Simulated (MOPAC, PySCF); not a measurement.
In4O6, neutral singlet in the gas phase. The multiplicity was assumed; other spin states weren't computed. In the def2 sets core potentials replace the inner electrons of In.

Cartesian coordinates (Å):
```xyz
10

In     1.1265     1.1205     1.1157
In     1.1153    -1.1233    -1.1241
In    -1.1237     1.1213    -1.1177
In    -1.1181    -1.1185     1.1261
O      2.4209    -0.0031    -0.0090
O      0.0031     2.4210    -0.0022
O      0.0090     0.0022     2.4209
O     -2.4209     0.0030     0.0090
O     -0.0030    -2.4209     0.0022
O     -0.0090    -0.0021    -2.4209
```
Charge 0, spin multiplicity 1.

All levels are single points at this geometry (B3LYP-D3(BJ)/def2-SVP); Pople sets use spherical d functions. Orbital energies aren't observables, and empty levels follow the basis.

```
level                                  HOMO (eV)  LUMO (eV)  gap (eV)  dipole (D)  vertical IE, Delta-SCF (eV)
-------------------------------------  ---------  ---------  --------  ----------  ---------------------------
B3LYP-D3(BJ)/def2-SVP in PySCF             -7.37      -4.92      2.45        0.00                            –
ωB97X-D3(BJ)/def2-SVP in PySCF            -10.01      -2.71      7.30        0.00                            –
B3LYP/6-31G* (LANL2DZ on In) in PySCF      -7.01      -4.37      2.64        0.00                         8.78
PBE/6-31G* (LANL2DZ on In) in PySCF        -5.78      -4.97      0.81        0.00                            –
HF/6-31G* (LANL2DZ on In) in PySCF        -11.38      -1.45      9.94        0.00                            –
AM1 in MOPAC                              -11.03      -4.93      6.09        0.00                            –
PM3 in MOPAC                              -11.21      -5.66      5.56        0.00                            –
PM6 in MOPAC                              -11.22      -3.19      8.03        0.00                            –
PM7 in MOPAC                              -10.00      -1.74      8.26        0.00                            –
```
